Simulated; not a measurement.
A set of 12 reactions (ligand exchange), with CCSD(T)/CBS values in kJ/mol:

```tsv
reaction	ΔE
`O[SiH]1BC1` + HBr → `Br[SiH]1BC1` + H₂O	-22.4
`[SiH3][NH][SnH3]` + `NN` → `NN[SiH3]` + `[NH2][SnH3]`	20.3
`C[O][Ga]([OH])[OH]` + HCl → `[OH][Ga]([OH])[Cl]` + CH₃OH	-61.8
`[NH2][GeH2][CH2]Cl` + H–F → `[NH2][GeH2][F]` + `CCl`	-87.7
`FBC1N[SiH2]1` + `CC[SeH]` → `CC[Se]BF` + `C1N[SiH2]1`	-43.5
`C[SiH](S)CF` + NH₃ → `C[SiH](N)S` + `CF`	-70.2
`C[SiH](S)CF` + CH₃SH → `CS[SiH](C)S` + `CF`	-85.0
`BB1CO1` + `OC[SiH2]Br` → `BOC[SiH2]Br` + `B1CO1`	-151.2
`C=C[Si](O)(Cl)O[SiH3]` + H–F → `O[Si](F)(Cl)O[SiH3]` + `C=C`	-135.8
`[O]=[W]([OH])([OH])([F])[F]` + H–F → `[O]=[W]([OH])([F])([F])[F]` + H₂O	-31.3
`O[SiH](O)S[SiH](O)F` + CH₃SH → `CS[SiH](O)F` + `O[SiH](O)S`	16.0
`[SiH3][SiH2][InH2]` + `CC(C)(C)N` → `CC(C)(C)[NH][InH2]` + `[SiH3][SiH3]`	8.8
```

Gas-phase electronic energies from the program, PBE0-D4/def2-TZVP geometries. CBS: MP2 limit from def2 TZ/QZ plus the TZ coupled-cluster correction, frozen cores. This one scheme is used for every species. Functionals use def2-TZVPP. Elements past krypton have def2 core potentials. For Br, Ga, Ge, In, Se, Sn, W outer-core shells are correlated without core-valence functions, which leaves a few kJ/mol of doubt a bond. Scalar relativity is left out up to krypton. Each species was taken in one conformer, which may not be the lowest.

Problem. Give the mean, mean absolute and largest difference (level minus CCSD(T)/CBS, kJ/mol) for: PBE0-D4, ωB97M-V, B2PLYP, r2SCAN, PBE0, MP2/def2-TZVPP, SCS-MP2/def2-TZVPP, CCSD/def2-TZVPP, CCSD(T)/def2-TZVPP, HF/def2-QZVPP, MP2/def2-QZVPP, SCS-MP2/def2-QZVPP, MP2/CBS(def2), CCSD/CBS(def2). (An estimate is asked.)

Solution. The program gave:
| level | mean | mean absolute | largest |
| --- | --- | --- | --- |
| PBE0-D4 | 1.7 | 5.9 | 19.8 |
| ωB97M-V | -0.2 | 4.8 | -10.6 |
| B2PLYP | -2.3 | 5.3 | -17.1 |
| r2SCAN | -1.4 | 6.1 | -15.2 |
| PBE0 | 0.8 | 6.7 | 23.3 |
| MP2/def2-TZVPP | -1.1 | 2.5 | -6.7 |
| SCS-MP2/def2-TZVPP | -1.9 | 3.3 | -9.3 |
| CCSD/def2-TZVPP | 0.4 | 3.3 | 8.2 |
| CCSD(T)/def2-TZVPP | 0.7 | 1.9 | 6.3 |
| HF/def2-QZVPP | -6.3 | 13.8 | -38.6 |
| MP2/def2-QZVPP | -1.6 | 2.7 | -7.2 |
| SCS-MP2/def2-QZVPP | -2.4 | 3.2 | -8.8 |
| MP2/CBS(def2) | -1.8 | 3.3 | -8.8 |
| CCSD/CBS(def2) | -0.3 | 2.1 | -5.0 |

The largest T1 diagnostic in the set is 0.021, for `[O]=[W]([OH])([OH])([F])[F]` (customary mark 0.02).

CCSD(T)/CBS is a level of theory with its own doubt, and the functionals carry their triple-zeta basis error, so these figures describe this set and don't rank the functionals.

Wall-clock times of runs on species here (2 to 18 atoms): PBE0-D4/def2-TZVPP single point (42 runs), 0.15 to 8.5 s each on 2 to 4 threads, plus one NVIDIA H100 GPU for 4 of the runs; wB97M-V/def2-TZVPP single point (42 runs), 0.55 to 28 s each on 2 to 4 threads, plus one NVIDIA H100 GPU for 4 of the runs; PBE0-D4/def2-TZVP relaxation (42 runs), 0.65 s to 1.9 min each on 2 to 4 threads, plus one NVIDIA H100 GPU for 5 of the runs; PBE0-D4/def2-TZVP vibrational analysis (31 runs), 0.8 s to 5.1 min each on 2 to 4 threads. They ran on various AMD EPYC, Arm Neoverse and Intel Xeon processors (where recorded). Some hosts and some GPUs were shared, and the program was a development build.
